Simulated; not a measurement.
Values are calculated unless marked as measured or tabulated.
Effect of the nuclear size on neutral radium, [Rn] 7s2. Code: a radial shooting solver on a logarithmic mesh with Libxc functionals. Model: Dirac Kohn-Sham, relativistic LDA (MacDonald-Vosko exchange, VWN5 correlation), spin-unpolarised, spherical densities, finite nucleus; Fermi nuclear charge, rms radius 5.7211 fm. The rms radius is varied about that value; shifts are against it.

| rms radius (fm) | total energy shift (eV) | density at nucleus (e/bohr^3) | 1s1/2 shift (meV) | 2s1/2 shift (meV) | 5p1/2 shift (meV) | 6s1/2 shift (meV) | 6p1/2 shift (meV) | 7s1/2 shift (meV) | 7p1/2 (empty) shift (meV) |
|---|---|---|---|---|---|---|---|---|---|
| 4.6055 | -86.7 | 4.869e+06 | -33800 | -5450 | 0.945 | -12.2 | 1.96 | -0.644 | 0.651 |
| 5.4694 | -20.4 | 4.46e+06 | -7940 | -1280 | 0.218 | -2.85 | 0.460 | -0.151 | 0.153 |
| 5.7211 | 0 | 4.359e+06 | 0.000 | 0.000 | 0.000 | 0.000 | 0.000 | 0.000 | 0.000 |
| 6.2646 | 45.5 | 4.162e+06 | 17700 | 2860 | -0.479 | 6.37 | -1.03 | 0.338 | -0.341 |
| 6.339 | 51.9 | 4.137e+06 | 20200 | 3260 | -0.546 | 7.27 | -1.17 | 0.385 | -0.389 |

Slopes of the eigenvalues against <r^2> in GHz/fm^2, as finite differences over the two radii next to the reference (eigenvalue slopes, not the field-shift constants of lines): 1s1/2 665000, 2s1/2 107000, 5p1/2 -18.1, 6s1/2 239, 6p1/2 -38.5, 7s1/2 12.7, 7p1/2 (empty) -12.8.

Timing: 5 timed runs behind this took 0.13 to 0.14 s of wall time each (median 0.14 s), on one thread (processor not recorded).
